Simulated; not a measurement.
One elementary step

Start structure (GeAsH7S, singlet), relaxed at PBE0-D4/def2-TZVP:

```json
{"atom": "Ge1", "x (Å)": "-0.8780", "y (Å)": "-1.4116", "z (Å)": "0.9422"}
{"atom": "S2", "x (Å)": "0.7508", "y (Å)": "-0.1175", "z (Å)": "1.7405"}
{"atom": "H3", "x (Å)": "-0.5683", "y (Å)": "-1.8235", "z (Å)": "-0.5042"}
{"atom": "H4", "x (Å)": "-1.0243", "y (Å)": "-2.6622", "z (Å)": "1.8243"}
{"atom": "H5", "x (Å)": "-2.1395", "y (Å)": "-0.5467", "z (Å)": "1.0105"}
{"atom": "H6", "x (Å)": "0.6891", "y (Å)": "2.6850", "z (Å)": "-0.6414"}
{"atom": "As7", "x (Å)": "0.0218", "y (Å)": "1.5919", "z (Å)": "-1.4579"}
{"atom": "H8", "x (Å)": "1.7127", "y (Å)": "-1.0403", "z (Å)": "1.5755"}
{"atom": "H9", "x (Å)": "0.0884", "y (Å)": "2.4157", "z (Å)": "-2.7392"}
{"atom": "H10", "x (Å)": "1.3474", "y (Å)": "0.9093", "z (Å)": "-1.7504"}
```

The step: GeH₄S ([SH][GeH3]) + AsH₃ → GeAsH₅ ([GeH3][AsH2]) + H₂S; bonds formed: Ge1–As7, S2–H6; bonds broken: Ge1–S2, H6–As7. Computed with an electronic-structure code (basis: def2-TZVPP and def2-QZVPP); correlated methods freeze the cores. Filled d shells of the heavier atoms are correlated. The def2 sets are not built for correlating such inner shells, so the correlated values are less sure here. Extrapolation: Hartree–Fock as exp(−7.88 √X), correlation as X^−2.97. Energies below are by CCSD(T) at an estimated basis limit (MP2 extrapolated from triple and quadruple zeta, plus CCSD(T) − MP2 in triple zeta).

What are the electronic barrier and the energy of the step, from the start structure to the end structure? (To be estimated.)

Computed: Barrier 239.9 kJ/mol; step energy 7.2 kJ/mol (uphill); reverse barrier, their difference, 232.6 kJ/mol. Barrier and step energy count from the start structure, the reverse barrier from the end structure.

The saddle point: One imaginary mode of 927i cm⁻¹.
```tsv
pair	start (Å)	saddle (Å)	end (Å)
Ge1–As7	3.95	2.88	2.43
S2–H6	3.68	1.49	1.34
Ge1–S2	2.23	2.53	4.57
H6–As7	1.52	2.08	3.22
```

Zero-point energy (harmonic, PBE0-D4): ZPE is 145.7 kJ/mol at the start and 138.7 kJ/mol at the saddle, so the barrier goes from 239.9 to 232.8 kJ/mol.

No T1 diagnostic of these runs exceeds 0.014.

Labels in which every atom is bracketed show which atoms are joined, not bond orders.

For scale, one of the runs: CCSD(T)/def2-TZVPP, 236 basis functions, launched by `dft run in.yaml --threads 8 --pin off --events-out ev --progress --plain --max-ram 19148MiB`. Hardware: 8 CPU threads of an Arm Neoverse V2, shared host. Wall time 96 s; peak host memory 4.2 GiB.
